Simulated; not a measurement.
Geometry (Å), basis def2-TZVPD:
```xyz
2

I      0.00000     0.00000    -1.66521
I      0.00000     0.00000     1.66521
```

Output of a run of the program:

```
WARN dft: RAYON_NUM_THREADS=1 ignored (pool sized by the plan → 1); use --threads N
Functional definition: PBE-QIDH
integrals: 0.11 GiB planned
1062 factors; integrals over basis functions are off by at most 4.0e-4 eV
mean field: 0.78 GiB planned
mean field evaluation 1: about -16187.2734 eV, gradient 8.8e0 eV
mean field evaluation 2: about -16187.3144 eV, gradient 8.7e0 eV
mean field evaluation 4: about -16187.6537 eV, gradient 1.0e0 eV
mean field evaluation 8: about -16187.6635 eV, gradient 1.8e-2 eV
mean field evaluation 16: about -16187.6635 eV, gradient 7.2e-5 eV
mean field -16187.66350704 eV, -594.8856614913 hartree, gradient 3.4e-6 eV, S^2 0.762527; 2 other end points of the search recorded, 0 dependent functions left out
18 core orbitals not correlated
reference -16187.66352449 eV, -594.8856621325 hartree; 8, 7 occupied and 92, 93 virtual orbitals, 1062 factors
second order -8.56855401 eV of doubles, -0.00000000 eV of singles
Total energy: -16190.51970916 eV, -594.9906249831 hartree
```

**Question.** Write an input that produces this run.

**Answer.** One answer among several that fit: 
Input:
```yaml
crystal:
  periodic: [false, false, false]
  atoms:
    - {symbol: I, position_ang: [-0.00000000, -0.00000000, -1.66521061]}
    - {symbol: I, position_ang: [0.00000000, 0.00000000, 1.66521061]}
basis:
  gaussian:
    orbitals: def2-TZVPD
hamiltonian:
  xc: {name: PBE-QIDH}
total_charge: -1
magnetization: {spin_polarized: true, initial_magnetization: 1}
correlation: {electrons: outside_noble_gas}
```
